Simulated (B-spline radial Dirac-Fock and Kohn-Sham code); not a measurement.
**Magnetic form factor of the 5d shell of At⁸⁺**

System: At⁸⁺, 1s2 2s2 2p6 3s2 3p6 3d10 4s2 4p6 4d10 4f14 5s2 5p6 5d9.

These are calculated numbers from a radial atomic solver; the model is Dirac-Fock orbitals of the configuration average with a finite nucleus. ⟨j_K⟩ is the integral of the 5d radial density with the spherical Bessel function j_K(4πsr), s = sin θ/λ.

```csv
s (Å⁻¹),⟨j0⟩,⟨j2⟩,⟨j4⟩
0,1.0000,0.0000,0.0000
0.05,0.9768,0.0092,0.0000
0.1,0.9102,0.0353,0.0005
0.15,0.8080,0.0737,0.0022
0.2,0.6819,0.1181,0.0065
0.25,0.5448,0.1618,0.0141
0.3,0.4091,0.1988,0.0254
0.35,0.2850,0.2247,0.0401
0.4,0.1792,0.2375,0.0570
0.45,0.0953,0.2372,0.0748
0.5,0.0339,0.2252,0.0918
0.6,-0.0299,0.1774,0.1178
0.7,-0.0384,0.1173,0.1279
0.8,-0.0202,0.0631,0.1218
0.9,0.0041,0.0238,0.1041
1,0.0236,0.0008,0.0806
1.1,0.0346,-0.0088,0.0566
1.2,0.0376,-0.0093,0.0354
1.4,0.0286,0.0018,0.0074
1.6,0.0140,0.0132,-0.0027
```

Radial moments of the shell: ⟨r²⟩ = 1.271, ⟨r⁴⟩ = 2.417, ⟨r⁶⟩ = 6.466 in powers of bohr.
